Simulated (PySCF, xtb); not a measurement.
Sc2(mu-Cl)2(Cl)4 (Cl6Sc2), SMILES [Cl][Sc]([Cl])[Cl].[Cl][Sc]([Cl])[Cl] (of the two monomers; the molecule is their bridged dimer), neutral, multiplicity 1.

GFN2-xTB in xtb 6.7.1 at its own geometry gives an orbital gap of 1.35 eV and a dipole moment of 0.08 D.

The structure is a stationary point at B3LYP-D3(BJ)/def2-SVP.

Problem. What does CAM-B3LYP/def2-SVP (PySCF) give? (The exact figures need the calculation; the answer reports its results.)

Solution. gap 8.14 eV (levels -10.55 and -2.42 eV), dipole 0.00 D.
